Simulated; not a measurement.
A nudged elastic band was laid between two geometries of C₃H₄AlFTe (10 atoms, charge 0, multiplicity 1).

Computed with RKS LDA/def2-SVP.

```
movable images  : 7
climbing image  : yes
spring          : 5.0 eV/Å²
optimiser       : quadratic models (default)
start path      : through a guess of the saddle point
force threshold : 0.03 eV/Å
iteration limit : 60
end points      : relaxed
```

First end point:

```xyz
10
Properties=species:S:1:pos:R:3
C 2.484 -1.297 -0.058
C 1.508 -0.942 0.589
Te -0.072 -0.376 1.719
C -1.466 -0.296 0.020
Al -0.775 1.464 -0.409
F -1.677 2.735 0.189
H 3.347 -1.603 -0.641
H -1.282 -1.206 -0.584
H -2.477 -0.330 0.480
H 0.493 1.800 -1.302
```

Last end point:

```xyz
10
Properties=species:S:1:pos:R:3
C 2.020 -0.240 0.093
C 1.180 -0.857 0.759
Te -0.529 -1.650 1.558
C -1.551 -0.394 0.141
Al -0.044 0.727 -0.505
F 0.088 2.164 0.345
H 2.826 0.244 -0.455
H -2.058 -1.036 -0.608
H -2.288 0.217 0.702
H 0.440 0.773 -2.028
```

Q: Which bonds break or form, and what moves?

A: No bond is made or broken. The dihedral C2–Te3–Al5–H10 goes from -22 to 71°.

Q: Give the energies along the band, and the barrier.

A: The run converged. The highest image is number 2 of 0 to 8, 0.024 eV above the first end and 0.485 eV above the last; the last end lies 0.461 eV below the first. A vibrational analysis at the climbing image gives one clearly imaginary mode, 61i cm⁻¹: a first-order saddle point.

| image | path coordinate (Å) | energy (eV) | dihedral C2–Te3–Al5–H10 (°) |
| --- | --- | --- | --- |
| 0 | 0.00 | 0.000 | -22 |
| 1 | 0.57 | 0.010 | -14 |
| 2 | 1.14 | 0.024 | -1 |
| 3 | 1.64 | 0.002 | 11 |
| 4 | 2.14 | -0.076 | 24 |
| 5 | 2.65 | -0.208 | 38 |
| 6 | 3.15 | -0.361 | 52 |
| 7 | 3.65 | -0.446 | 63 |
| 8 | 4.15 | -0.461 | 71 |

Q: What is the geometry of the highest image?

A: 
```xyz
10
Properties=species:S:1:pos:R:3
C 2.454 -1.003 -0.044
C 1.421 -0.906 0.608
Te -0.249 -0.774 1.754
C -1.545 -0.341 0.055
Al -0.592 1.273 -0.443
F -1.172 2.651 0.297
H 3.363 -1.072 -0.634
H -1.610 -1.247 -0.577
H -2.531 -0.114 0.517
H 0.545 1.482 -1.530
```

The band took 13 iterations and roughly 8 core-minutes.

Run time: 4.3 min on 2 CPU threads of a shared host.
